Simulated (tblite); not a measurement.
Compound: C₉H₁₅B.
InChI=1S/C9H15B/c1-7-2-9-3-8(1)5-10(4-7)6-9/h7-9H,1-6H2/t7-,8+,9-

Computed with GFN2-xTB (tblite): harmonic, unscaled wavenumbers at the GFN2-xTB geometry, gas phase. Against measured fundamentals such values can be off by several per cent, at times by over 20.

Harmonic wavenumbers (cm⁻¹): 284.6, 285.0, 299.0, 343.3, 343.4, 402.8, 403.4, 427.0, 582.7, 582.9, 591.2, 742.3, 806.6, 836.6, 858.4, 858.6, 872.1, 872.1, 898.6, 946.8, 947.2, 968.8, 980.7, 981.0, 1047.2, 1047.4, 1053.5, 1103.6, 1110.4, 1132.1, 1132.2, 1159.3, 1167.5, 1167.9, 1203.5, 1203.9, 1231.4, 1244.4, 1244.6, 1287.0, 1315.5, 1315.7, 1322.5, 1335.4, 1343.9, 1344.2, 1355.0, 1355.3, 1483.4, 1483.5, 1496.4, 1505.2, 1505.4, 1519.9, 2896.9, 2897.2, 2898.4, 2953.3, 2953.9, 2961.7, 2973.8, 2974.1, 2976.0, 2976.3, 2983.0, 2983.5, 2996.4, 2996.8, 2998.7.

A = 1755, B = 1754, C = 1625 MHz; mass 134.127 u (most abundant isotopes); point group C3v, symmetry number 3.

Question: What is the zero-point energy?

Answer: Half the sum of the wavenumbers: 49376 cm⁻¹ = 590.67 kJ/mol.

Question: Entropy at 350 K, 1 bar (ideal gas, RRHO, classical rotation)?

Answer: Translation 173.28, rotation 112.34, vibration 80.17: S = 365.8 J/(mol K).

Question: And Cp and H(350 K) − H(0)?

Answer: Cp = 183.61 J/(mol K), of which vibrations give 150.35 (their classical limit is 69 R = 573.7); H(350 K) − H(0) = 30.71 kJ/mol without the zero-point energy, 19.07 from vibrations.

Question: Which modes carry the vibrational entropy at 350 K?

Answer: 284.6 cm⁻¹: 7.47; 285.0 cm⁻¹: 7.46; 299.0 cm⁻¹: 7.10; 343.3 cm⁻¹: 6.11; 343.4 cm⁻¹: 6.11; 402.8 cm⁻¹: 5.01 J/(mol K); the other 63 give 40.92 together.

Question: What must be added to the electronic energy to get the Gibbs energy at 350 K and 1 bar?

Answer: ZPE + [H(350 K) − H(0)] − T·S = 590.67 + 30.71 − 128.03 = 493.35 kJ/mol.

Question: How do the functions run with temperature in this model?

Answer: 
```tsv
T (K)	S (J/(mol K))	Cp (J/(mol K))	H − H(0) (kJ/mol)	G − H(0) (kJ/mol)	ln q(vib)
150	269.7	66.9	6.40	-34.05	0.34
250	315.5	119.6	15.59	-63.29	1.44
298.15	339.1	149.9	22.07	-79.04	2.17
400	392.4	215.2	40.69	-116.26	4.07
600	500.5	318.8	94.74	-205.59	8.70
900	650.0	416.1	206.29	-378.69	16.48
```

q(vib) and H(0) count from the zero-point level.

Hindered rotation and anharmonicity are outside this model.

On one thread, Arm Neoverse V1 (aarch64) (shared host), this took 1.2 s. This covers the Hessian and the dipole derivatives.
